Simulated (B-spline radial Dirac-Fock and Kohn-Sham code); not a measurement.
**Form factor and incoherent scattering function of Am⁺**

System: americium as Am⁺, configuration [Rn] 5f7 6d1 (an excited configuration).

Input of the calculation (task.json; shells as n, l, electrons):

```json
{"items": [{
  "Z": 95,
  "q": 1,
  "cfg": [[1, 0, 2], [2, 0, 2], [2, 1, 6], [3, 0, 2], [3, 1, 6], [3, 2, 10], [4, 0, 2], [4, 1, 6], [4, 2, 10], [4, 3, 14], [5, 0, 2], [5, 1, 6], [5, 2, 10], [5, 3, 7], [6, 0, 2], [6, 1, 6], [6, 2, 1]],
  "A": 243,
  "rrms": 5.9048,
  "do": ["scatter"],
  "s": [0.0, 0.1, 0.11, 0.13, 0.16, 0.18, 0.22, 0.25, 0.3, 0.35, 0.41, 0.48, 0.56, 0.66, 0.78, 0.91, 1.07, 1.26, 1.48, 1.73, 2.04, 2.39, 2.8],
  "pz": [0, 0.1, 0.14, 0.19, 0.26, 0.36, 0.5, 0.68, 0.94, 1.3, 1.8, 2.5, 3.4, 4.7, 6.4, 8.9, 12.0, 17.0, 23.0, 32.0, 44.0],
  "hv_scatter": [1000, 2000, 5000, 8047.8, 17479.3, 20000, 200000, 500000]
}]}
```

Launch: `python xray_run.py task.json out`

Method: relativistic Hartree-Fock (Dirac-Fock) wave functions, averaged over the configuration. Computed with a radial B-spline solver. f₀ is the Fourier transform of the spherical electron density, S the Waller-Hartree incoherent function, and s = sin θ/λ.

| s (Å⁻¹) | f₀ | S |
| --- | --- | --- |
| 0 | 94.000 | 0.000 |
| 0.1 | 89.521 | 4.665 |
| 0.11 | 88.713 | 5.367 |
| 0.13 | 86.990 | 6.768 |
| 0.16 | 84.224 | 8.809 |
| 0.18 | 82.315 | 10.108 |
| 0.22 | 78.468 | 12.558 |
| 0.25 | 75.643 | 14.295 |
| 0.3 | 71.186 | 17.064 |
| 0.35 | 67.122 | 19.691 |
| 0.41 | 62.771 | 22.620 |
| 0.48 | 58.320 | 25.727 |
| 0.56 | 53.879 | 28.975 |
| 0.66 | 49.062 | 32.741 |
| 0.78 | 44.131 | 36.905 |
| 0.91 | 39.639 | 41.012 |
| 1.07 | 35.043 | 45.502 |
| 1.26 | 30.507 | 49.950 |
| 1.48 | 26.095 | 54.052 |
| 1.73 | 21.993 | 57.894 |
| 2.04 | 18.229 | 62.048 |
| 2.39 | 15.484 | 66.207 |
| 2.8 | 13.489 | 70.406 |

f₀ starts at the number of electrons, 94, and has fallen to half at s ≈ 0.71 Å⁻¹. The sum of ⟨r²⟩ over the electrons is 69.87 bohr².
